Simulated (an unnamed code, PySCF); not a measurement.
Species: cyclopentaneselenol, C5H10Se, net charge 0, singlet state. SMILES: [SeH]C1CCCC1
Structure (B3LYP-D3(BJ)/def2-TZVP (unnamed code) minimum search):
```xyz
16

Se     1.4327     0.8415    -0.1560
C     -0.0033    -0.4865     0.1272
C     -0.9059    -0.7484    -1.0742
C     -2.1188    -1.4549    -0.4465
C     -2.2492    -0.8575     0.9814
C     -0.9755    -0.0079     1.2080
H      2.1346     0.0633    -1.1903
H      0.4825    -1.4100     0.4438
H     -1.2006     0.2064    -1.5160
H     -0.4188    -1.3364    -1.8526
H     -1.9339    -2.5291    -0.3887
H     -3.0236    -1.3195    -1.0390
H     -2.3254    -1.6510     1.7252
H     -3.1455    -0.2454     1.0809
H     -0.5663    -0.1093     2.2126
H     -1.1978     1.0509     1.0514
```
Charge 0, spin multiplicity 1.

Property: vertical triplet-singlet gap, E(triplet) - E(singlet), in eV. Conventions: each state is the SCF solution reached for its charge and spin; 6-31G* and kin with 6d, 5d where marked; valence correlation only (noble-gas shells and the d and f shells of earlier blocks); LANL2DZ with its own core potentials from Na on; spin-orbit terms left out; open shells spin-unrestricted; non-relativistic; dispersion terms only where a functional's name holds one. Ab initio and DFT rows: single points at B3LYP-D3(BJ) geometries (unnamed code). Levels can end on unlike triplets.

| level | program | vertical triplet-singlet gap, E(triplet) - E(singlet) (eV) |
|---|---|---|
| HF/6-31G* | unnamed code | 4.54 |
| HF/6-31G* with LANL2DZ past Ar | unnamed code | 4.83 |
| PBE/6-31G* | unnamed code | 4.51 |
| PBE/6-31G* with LANL2DZ past Ar | unnamed code | 4.68 |
| B3LYP/STO-3G | unnamed code | 6.46 |
| B3LYP/3-21G | unnamed code | 4.87 |
| B3LYP/6-31G* | unnamed code | 4.66 |
| B3LYP/6-31G* with LANL2DZ past Ar | unnamed code | 4.82 |
| M06-2X/6-31G* with LANL2DZ past Ar (5d) | PySCF | 5.01 |
| MP2/6-31G* | unnamed code | 4.91 |
| MP2/6-31G* with LANL2DZ past Ar | unnamed code | 5.00 |
| B3LYP/def2-TZVPD | unnamed code | 4.43 |
| wB97M-V/def2-TZVPD | unnamed code | 4.60 |
| wB97X-V/def2-TZVPD | unnamed code | 4.69 |

No value to compare with is used here. The 11 habitual levels span 4.51 (PBE/6-31G*) to 6.46 eV (B3LYP/STO-3G); wB97M-V/def2-TZVPD gives 4.60.

The levels are drawn from those run, B3LYP/6-31G* more often than the rest, none by its result; left out are runs that failed, that the program found above a lower state of the same kind, or whose <S^2> lies over 0.5 above the pure value.
